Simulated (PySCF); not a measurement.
An unknown gives this computed stick spectrum. Theory: TDDFT PBE0/def2-SVPD, vertical, gas phase, core orbitals frozen in the response (PySCF). Geometries: GFN2-xTB, one conformer each.

```csv
state,ν̃ (cm⁻¹),f,"main configurations (H = HOMO, L = LUMO)"
S1,69840,0.037,H→L (95%)
S2,70680,0.014,H-1→L (94%)
S3,73790,0.0097,H→L+1 (91%)
S4,74400,0.0075,"H-1→L+1 (55%), H-2→L (32%)"
S5,74930,0.0027,"H-2→L (51%), H-1→L+1 (27%)"
S6,75530,0.0007,H→L+2 (90%)
```

Question: Which structure fits?
A. `CC(CF)CF`
B. `[H]/N=C1\CCC1(F)F`
C. `[SiH](C)(C(C)C)C`

Answer: A. Its S1, at 8.66 eV, is the highest among the candidates; the nearest of the others has S1 at 7.33 eV. S1 is HOMO→LUMO (95%). Löwdin shares by element: HOMO carbon 48% or more, fluorine 17% or more (atoms not listed hold the other 35%); LUMO carbon 40% or more, hydrogen 9% or more (atoms not listed hold the other 51%). At the same level the other candidates give, for their lowest levels:
- `[H]/N=C1\CCC1(F)F`: 4.67 eV (f 0.002); 6.75 eV (f 0.001); 7.30 eV (f 0.038); 7.71 eV (f 0.083); 7.78 eV (f 0.000); T1 3.89 eV; HOMO -7.86, LUMO -1.26 eV
- `CC(C)[SiH](C)C`: 7.33 eV (f 0.000); 7.69 eV (f 0.012); 7.71 eV (f 0.017); 8.06 eV (f 0.038); 8.16 eV (f 0.022); T1 7.20 eV; HOMO -7.71, LUMO 0.69 eV

The values belong to the conformer `[CH3:1][CH:2]([CH2:3][F:4])[CH2:5][F:6]`: C1–C2–C3–F4 -57°, C1–C2–C5–F6 -170°.
Triplets come from the Tamm–Dancoff approximation.

Run times: 3 timed runs behind this (TDDFT PBE0/def2-SVPD; inputs of 12 to 20 atoms) took 27 to 82 s of wall time each, on one thread of various Arm Neoverse processors. The hosts were shared with other jobs, which can slow a run.
